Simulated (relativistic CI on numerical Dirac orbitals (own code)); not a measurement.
**Forbidden transitions in Cm LXVIII**

Computed by Dirac-Coulomb-Breit CI, separate exchange-only KLI orbitals for each configuration, model QED, unscaled Slater integrals (own radial code, finite nucleus).

CI space (outside the closed core [Ar]): 3d¹⁰4s, 3d¹⁰4p, 3d¹⁰4d, 3d¹⁰4f, 3d¹⁰5s, 3d¹⁰5p, 3d¹⁰5d, 3d¹⁰5f, 3d¹⁰5g, 3d⁹4p², 3d⁹4s², 3d⁸4s4p², 3d¹⁰6s, 3d⁹4p4d, 3d¹⁰6p, 3d¹⁰6d. Levels of other configurations are missing.

```
λ vac (nm)                 Lower                  Upper  Type   A (s⁻¹)        gf  Branching (%)
   0.30595     3d¹⁰4p ²P°3/2 [3]   3d⁹4p4d ²P°1/2 [145]    E2  4.19e+10  1.18e-04            n/a
   0.30726     3d¹⁰4p ²P°1/2 [2]    3d⁹4p4d ⁴F°5/2 [77]    E2  3.30e+10  2.81e-04            n/a
   0.32406     3d¹⁰4p ²P°3/2 [3]   3d⁹4p4d ²P°3/2 [117]    E2  1.44e+11  9.05e-04            n/a
   0.32486     3d¹⁰4p ²P°3/2 [3]   3d⁹4p4d ²P°1/2 [113]    E2  1.28e+11  4.04e-04            n/a
   0.32544     3d¹⁰4p ²P°1/2 [2]    3d⁹4p4d ²F°5/2 [57]    E2  1.77e+11  1.69e-03            n/a
   0.32559     3d¹⁰4p ²P°1/2 [2]    3d⁹4p4d ²P°3/2 [55]    E2  1.85e+11  1.17e-03            n/a
   0.32575     3d¹⁰4p ²P°3/2 [3]   3d⁹4p4d ²P°1/2 [110]    E2  6.59e+10  2.10e-04            n/a
   0.32594     3d¹⁰4p ²P°3/2 [3]   3d⁹4p4d ²D°5/2 [108]    E2  1.19e+11  1.14e-03            n/a
   0.33439     3d¹⁰4p ²P°1/2 [2]    3d⁹4p4d ⁴F°5/2 [37]    E2  2.80e+10  2.81e-04            n/a
   0.33482     3d¹⁰4p ²P°1/2 [2]    3d⁹4p4d ⁴D°3/2 [35]    E2  1.75e+10  1.18e-04            n/a
   0.33518     3d¹⁰4p ²P°1/2 [2]    3d⁹4p4d ⁴P°1/2 [34]    M1  9.26e+08  3.12e-06            n/a
   0.35401     3d¹⁰4p ²P°1/2 [2]      3d⁹4p² ²D5/2 [31]    M2  8.26e+07  9.31e-07            n/a
   0.35425     3d¹⁰4p ²P°3/2 [3]      3d⁹4p² ²F7/2 [61]    M2  1.84e+08  2.77e-06            n/a
   0.35460     3d¹⁰4p ²P°1/2 [2]      3d⁹4p² ²F5/2 [28]    M2  1.35e+08  1.53e-06            n/a
   0.38129      3d¹⁰4s ²S1/2 [1]      3d⁹4p² ²D5/2 [21]    E2  2.43e+08  3.18e-06            n/a
   0.39180      3d¹⁰4s ²S1/2 [1]      3d⁹4s² ²D3/2 [20]    E2  4.03e+10  3.71e-04           37.2
   0.40084     3d¹⁰4p ²P°1/2 [2]      3d⁹4p² ²D5/2 [21]    M2  5.27e+07  7.61e-07            n/a
   0.40206     3d¹⁰4p ²P°3/2 [3]      3d⁹4p² ⁴D7/2 [26]    M2  5.24e+07  1.02e-06            n/a
   0.42253      3d¹⁰4s ²S1/2 [1]      3d⁹4s² ²D5/2 [17]    E2  3.52e+10  5.65e-04           97.8
    2.9794     3d⁹4p² ⁴D7/2 [26]      3d⁹4p² ²F7/2 [61]    M1  1.67e+08  1.78e-04            n/a
    2.9800     3d⁹4p² ⁴D7/2 [26]      3d⁹4p² ⁴F9/2 [60]    M1  2.27e+08  3.02e-04            n/a
    2.9980     3d⁹4p² ⁴F5/2 [41]      3d⁹4p² ²F7/2 [95]    M1  3.31e+08  3.57e-04            n/a
    3.0183     3d⁹4p² ²F5/2 [28]      3d⁹4p² ²F7/2 [61]    M1  2.58e+08  2.82e-04            n/a
    3.0218     3d⁹4p² ²G7/2 [42]      3d⁹4p² ²F7/2 [95]    M1  2.61e+08  2.86e-04            n/a
    3.0305     3d⁹4p² ²G9/2 [29]      3d⁹4p² ⁴F9/2 [60]    M1  2.44e+08  3.36e-04            n/a
    3.0737     3d⁹4p² ²D5/2 [21]      3d⁹4p² ²F5/2 [28]    M1  3.50e+08  2.97e-04            n/a
    3.1152     3d⁹4p² ²D5/2 [21]      3d⁹4p² ⁴D7/2 [26]    M1  3.52e+08  4.09e-04            n/a
    3.1444   3d⁹4p4d ²H°9/2 [75]  3d⁹4p4d ²H°11/2 [134]    M1  3.00e+08  5.33e-04            n/a
    3.1487   3d⁹4p4d ²G°9/2 [58]  3d⁹4p4d ⁴G°11/2 [105]    M1  2.51e+08  4.48e-04            n/a
    3.1747  3d⁹4p4d ²H°11/2 [52]  3d⁹4p4d ⁴H°13/2 [101]    M1  2.93e+08  6.19e-04            n/a
```

Terms are leading LS components. Brackets give the number of a level in order of energy, since labels repeat. The list gives strong lines, with weight on those to low levels, among the lowest 147 of 358 levels, so that lines to higher ones, which can be the strongest, are missing. Levels whose partners in the same complex of configurations lie outside the list can be far off, and so can their lines. Rates are taken at the computed energies, electric ones in the length gauge.

At this charge energies of transitions that change n are usually good to better than 1 %, and those within a shell (Δn = 0) to a few per cent.

LS names give the leading component of a level, which can be under half, so a name can repeat, a term be missing and a line seem to break the LS rules.

Timing: the calculation behind this needed 0.58 s (wall time) on one thread (processor not recorded).
